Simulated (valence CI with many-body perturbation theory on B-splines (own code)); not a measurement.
Results of a calculation; reference values are marked as such.
# Ladder of approximations for Ds²⁸⁺

Level of theory: configuration interaction combined with many-body perturbation theory (CI+MBPT): four valence electrons over a frozen Dirac-Fock core [Xe] 4f14 5d10, a basis of 8 s, 8 p, 9 d, 9 f, 6 g, 3 h, 2 i functions for each j, with the one-electron correlation potential Σ1, the two-electron term Σ2, the three-electron term Σ3, Breit, model QED; selected CI, second order for the rest, scaled by the run's own slope (own B-spline code, finite nucleus).

No measured spectrum was set against this ion. As an estimate, large intervals hold to a few tenths of a per cent, small ones and those within an open d or f shell to about a per cent. Core correlation moves these levels by up to 20000 cm⁻¹, and in measured spectra 5 to 20 % of such shifts remained as error; rates that hang on mixing are uncertain with them. The start configuration was taken from a lighter ion of the sequence.

Each rung adds one term. CI alone is the Dirac-Coulomb CI over the frozen core; QED comes last and gives the full result, which names the levels. Energies are above (5f5/2^4) J=4 on the same rung, in cm⁻¹.

Levels are named by their leading jj configuration (3d3/2^4 stands for four electrons in 3d with j = 3/2), which in mixed levels can hold well under half, so a name can repeat and another be missing. Letters in brackets count levels of one name in rising energy.

```tsv
Level	CI alone	Σ1	Σ2	Σ3	Breit	QED	Full
(5f5/2^3 6s) J=4	-6798	-2693	+12743	+616	+5118	+5789	14775
(5f5/2^4) J=2	19679	-89	-634	+338	+314	+14	19621
(5f5/2^3 6s) J=5	4172	-2666	+13945	+463	+4997	+5772	26684
(5f5/2^3 6s) J=1	21643	-2624	+12048	+744	+5384	+5790	42985
(5f5/2^3 5f7/2) J=5 [a]	45249	+1330	+675	+63	-1565	+162	45914
(5f5/2^3 6s) J=2 [a]	26103	-2619	+12591	+771	+5346	+5782	47974
(5f5/2^3 5f7/2) J=4 [a]	58373	+1214	+1298	+71	-3066	+468	58358
(5f5/2^3 6s) J=2 [b]	37614	-2546	+11468	+715	+5337	+5804	58392
(5f5/2^4) J=0	59768	-363	-1040	+384	+761	+284	59794
(5f5/2^3 5f7/2) J=1 [a]	60726	+1348	+105	+387	-1216	+137	61486
(5f5/2^3 5f7/2) J=6 [a]	64166	+1491	-93	-67	-1977	+167	63686
(5f5/2^3 6s) J=3	44110	-2510	+12270	+645	+5243	+5797	65554
(5f5/2^3 5f7/2) J=3 [a]	67102	+1293	+469	+241	-1361	+169	67913
(5f5/2^3 5f7/2) J=7	70392	+1418	-1218	-138	-2070	+146	68530
(5f5/2^3 5f7/2) J=2 [a]	68891	+1349	-702	+243	-1082	+151	68850
(5f5/2^3 5f7/2) J=3 [b]	70797	+1309	-550	+349	-1245	+169	70829
(5f5/2^3 5f7/2) J=8	74329	+1371	-1903	-49	-2217	+138	71670
(5f5/2^2 5f7/2 6s) J=6 [a]	49353	-1428	+14504	+616	+3497	+6016	72558
(5f5/2^2 5f7/2 6s) J=5 [a]	52540	-1547	+14081	+492	+3726	+5982	75274
```

The middle columns are the shifts that each term adds.

Task: How does the ionisation energy move along the ladder, and which term matters most?

Result: CI alone 738.23, + Σ1 741.52, + Σ2 743.89, + Σ3 743.81, + Breit 743.65, + QED 743.74 eV. The largest step is Σ1, 3.29 eV.

The calculation behind this took 8.1 min of wall time on one thread of Intel Xeon at 2.3 GHz. The host was shared with other jobs.
